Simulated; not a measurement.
Reactions of Cl2FH3OSi2, SMILES `O[SiH](Cl)[SiH](F)Cl`.

Program: an electronic-structure code. Geometries: PBE0-D4/def2-TZVP. ΔE: electronic, gas phase. CBS: MP2 limit from def2 TZ/QZ plus the TZ coupled-cluster correction, frozen cores. This one scheme is used for every species. Functionals use def2-TZVPP. For Br outer-core shells are correlated without core-valence functions, which leaves a few kJ/mol of doubt a bond. Scalar relativity is left out up to krypton. Each species was taken in one conformer, which may not be the lowest.

| reaction | CCSD(T)/CBS(def2) (kcal/mol) |
| --- | --- |
| `O[Si@H](Cl)[Si@H](F)Cl` → `O[Si]Cl` + `F[SiH2]Cl` | 28.2 |
| `O[Si@H](Cl)[Si@H](F)Cl` + H₂ → `O[SiH](Cl)[SiH2]Cl` + H–F | ? |
| `O[Si@H](Cl)[Si@H](F)Cl` → `O[SiH]` + `F[SiH](Cl)Cl` | 42.2 |
| `O[Si@H](Cl)[Si@H](F)Cl` + HBr → `O[SiH](Cl)Br` + `F[SiH2]Cl` | -27.9 |
| `O[Si@H](Cl)[Si@H](F)Cl` + H₂O → `O[Si@@H](Cl)[Si@@H](O)Cl` + H–F | ? |
| `O[Si@H](Cl)[Si@H](F)Cl` + H₂ → `O[SiH](Cl)[SiH2]F` + HCl | 21.0 |
| `O[Si@H](Cl)[Si@H](F)Cl` + H₂S → `O[SiH](S)Cl` + `F[SiH2]Cl` | -19.2 |
| `O[Si@H](Cl)[Si@H](F)Cl` + HCl → `O[SiH](Cl)[SiH](Cl)Cl` + H–F | 7.9 |
| `O[Si@H](Cl)[Si@H](F)Cl` + H–F → `F[Si@@H](Cl)[Si@@H](F)Cl` + H₂O | ? |
| `O[Si@H](Cl)[Si@H](F)Cl` + CH₄ → `C[SiH](O)Cl` + `F[SiH2]Cl` | -4.8 |

(1) Fill in the missing values. (Best estimate.)

Largest T1 diagnostic: 0.016, for `O[SiH]`.

## Answers

(1) The calculation gave: `O[Si@H](Cl)[Si@H](F)Cl` + H₂ → `O[SiH](Cl)[SiH2]Cl` + H–F: +26.4 kcal/mol; `O[Si@H](Cl)[Si@H](F)Cl` + H₂O → `O[Si@@H](Cl)[Si@@H](O)Cl` + H–F: +8.1 kcal/mol; `O[Si@H](Cl)[Si@H](F)Cl` + H–F → `F[Si@@H](Cl)[Si@@H](F)Cl` + H₂O: -8.1 kcal/mol.

Wall times of runs on species here (2 to 10 atoms): PBE0-D4/def2-TZVPP single point (20 runs), 0.05 to 5 s each on 2 to 4 threads, plus one NVIDIA H100 GPU for 2 of the runs; PBE0-D4/def2-TZVP vibrational analysis (18 runs), 0.15 s to 3 min each on 2 to 4 threads. They ran on various AMD EPYC, Arm Neoverse and Intel Xeon processors (where recorded). Some hosts and some GPUs were shared, so the times are rough. The program was a development build.
